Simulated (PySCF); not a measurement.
Cartesian coordinates in Å; atom numbers follow the order of the lines, from 1:
```xyz
14

Ge    0.7296    2.2601    0.3904
Si   -0.9146    0.7109    1.1472
Si   -0.2128   -1.4709    0.6600
Ge    0.0812   -1.7144   -1.6932
H     2.0783    1.9673    1.0756
H     0.9207    2.1217   -1.1320
H     0.3229    3.7115    0.7059
H    -1.1306    0.8843    2.6185
H    -2.2088    0.9789    0.4431
H    -1.2132   -2.4734    1.1462
H     1.0886   -1.7361    1.3518
H     1.1834   -0.7580   -2.1869
H     0.4825   -3.1571   -2.0540
H    -1.2266   -1.3685   -2.4293
```

Geometry: PBE0-D3(BJ)/def2-SVP; GIAO absolute shieldings from PySCF 2.14.0 with density-fitted response routines, gas phase, non-relativistic, averaged over equivalent atoms.

At PBE/pcSseg-1 (pcSseg-2 on Ge) (224 basis functions, 43 s wall time on 1 thread of an Intel Xeon Platinum 8488C, shared host):
```csv
atoms,σ (ppm)
Ge1/Ge4,1624.3
Si2/Si3,441.6
H8/H9/H10/H11,27.35
H5/H6/H7/H12/H13/H14,27.40
```

Task: Predict the values at B3LYP/pcSseg-1 (pcSseg-2 on Ge) on the same geometry.

Result: 
```json
{"atoms": "Ge1/Ge4", "σ at B3LYP/pcSseg-1 (pcSseg-2 on Ge)": "1631.4", "change": "+7.1"}
{"atoms": "Si2/Si3", "σ at B3LYP/pcSseg-1 (pcSseg-2 on Ge)": "437.8", "change": "-3.8"}
{"atoms": "H8/H9/H10/H11", "σ at B3LYP/pcSseg-1 (pcSseg-2 on Ge)": "27.73", "change": "+0.38"}
{"atoms": "H5/H6/H7/H12/H13/H14", "σ at B3LYP/pcSseg-1 (pcSseg-2 on Ge)": "27.71", "change": "+0.31"}
```

The largest change is at Ge1/Ge4 (germanium bonded to Si, 3 H). Cost: 224 basis functions, 36 s wall time on 1 thread of an Intel Xeon Platinum 8488C, shared host.

Relativistic effects, spin–orbit coupling among them, are left out; they matter for Ge and for the light atoms bonded to it.
